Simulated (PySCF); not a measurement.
## Small edits and their spectra

Starting compound: SMILES O=C(O)C#CCN([SiH3])[SiH3], C4H9NO2Si2.

$^{1}$H NMR (500 MHz, computed): δ 6.33 (br s, 1H), 4.77 (s, 6H), 3.92 (s, 2H). $^{13}$C{$^{1}$H} NMR (computed): δ 158.5 (C), 94.4 (C), 82.0 (C), 42.4 (CH2).

How the numbers were obtained: GFN2-xTB structure, GIAO PBE0/pcSseg-1 shieldings, in PySCF 2.14 (no solvent, single conformer, non-relativistic Hamiltonian, one averaged value for each set of equivalent atoms).

Shifts are taken against calculated references (same method and geometry level): TMS for $^{1}$H (σ = 31.72 ppm) and $^{13}$C (σ = 186.93 ppm). Where no couplings were computed, multiplicities follow the n + 1 count of equivalent neighbours, and m marks all less simple cases (inequivalent or close neighbours, rings, F or P nearby). Acid and N–H amide carbonyl carbons lie up to 10 ppm further downfield in solution (hydrogen bonding). Shifts are as computed. Against solution values, carbons near 30 ppm lie about +3 ppm off and those near 130 ppm about +5 ppm. Of 1309 compounds with measured shifts, 239 miss one by over three times the rms of a fit or turn the order of signals round; such compounds aren't used in these exercises. OH and NH positions are gas-phase values without hydrogen bonding to other molecules.

Product 1. $^{1}$H NMR (500 MHz, computed): δ 6.43 (br s, 1H), 5.14 (s, 2H), 4.89 (s, 6H). $^{13}$C{$^{1}$H} NMR (computed): δ 157.8 (C), 103.9 (C), 96.4 (C).

Product 2. $^{1}$H NMR (500 MHz, computed): δ 6.23 (br s, 1H), 4.69 (s, 3H), 3.89 (s, 2H), -0.11 (br s, 1H). $^{13}$C{$^{1}$H} NMR (computed): δ 157.9 (C), 98.5 (C), 81.8 (C), 37.3 (CH2).

Product 3. $^{1}$H NMR (500 MHz, computed): δ 6.24 (br s, 1H), 4.64 (s, 3H), 3.86 (s, 2H), 2.77 (s, 3H). $^{13}$C{$^{1}$H} NMR (computed): δ 158.0 (C), 95.9 (C), 82.3 (C), 45.4 (CH2), 39.6 (CH3).

Product 4. $^{1}$H NMR (500 MHz, computed): δ 6.20 (br s, 1H), 4.76 (s, 6H), 3.35 (t, 2H), 2.60 (t, 2H). $^{13}$C{$^{1}$H} NMR (computed): δ 157.9 (C), 95.8 (C), 79.6 (C), 57.8 (CH2), 23.0 (CH2).

Product 5. $^{1}$H NMR (500 MHz, computed): δ 6.16 (br s, 1H), 4.99 (t, 2H), 4.77 (s, 6H), 2.37 (t, 2H). $^{13}$C{$^{1}$H} NMR (computed): δ 158.6 (C), 95.1 (C), 77.9 (C), 4.7 (CH2).

Each product comes from one edit: Si replaced by C (`CN([SiH3])CC#CC(=O)O`); CH2 inserted into a C-N bond (`O=C(O)C#CCCN([SiH3])[SiH3]`); terminal Si group replaced by H (`O=C(O)C#CCN[SiH3]`); SiH2 inserted into a C-N bond (`O=C(O)C#CC[SiH2]N([SiH3])[SiH3]`); C replaced by Si (`O=C(O)C#C[SiH2]N([SiH3])[SiH3]`). Which is which?

## Answers


- Product 1: C replaced by Si, O=C(O)C#C[SiH2]N([SiH3])[SiH3]. δH 6.43: hydrogen on an acid hydroxyl oxygen; exchangeable, gas-phase position. δH 5.14: hydrogen on a silicon bonded to C, N.
- Product 2: terminal Si group replaced by H, O=C(O)C#CCN[SiH3]. δH 3.89: hydrogen on a propargylic sp3 CH2 bonded to N; its carbon carries N, hence the downfield position. δH -0.11: hydrogen on a nitrogen bonded to C, Si; exchangeable; this is the value without hydrogen bonding to other molecules.
- Product 3: Si replaced by C, CN([SiH3])CC#CC(=O)O. δC 39.6: methyl carbon bonded to N; the inductive effect lowers its shielding. δH 3.86: hydrogen on a propargylic sp3 CH2 bonded to N; its carbon carries N, hence the downfield position.
- Product 4: CH2 inserted into a C-N bond, O=C(O)C#CCCN([SiH3])[SiH3]. δH 6.20: hydrogen on an acid hydroxyl oxygen; labile proton, position sensitive to the medium. δH 3.35: hydrogen on an sp3 CH2 bonded to N; its carbon carries N, which withdraws density.
- Product 5: SiH2 inserted into a C-N bond, O=C(O)C#CC[SiH2]N([SiH3])[SiH3]. δC 4.7: propargylic sp3 CH2 bonded to Si; an electropositive neighbour leaves it electron-rich and shielded. δH 6.16: hydrogen on an acid hydroxyl oxygen; exchangeable, gas-phase position.

Time and hardware: 6 timed runs behind this (PBE0/pcSseg-1 NMR shielding; inputs of 15 to 21 atoms) took 59 s to 2.2 min of wall time each (median 86 s), on one thread of Arm Neoverse N1. The hosts were shared with other jobs.
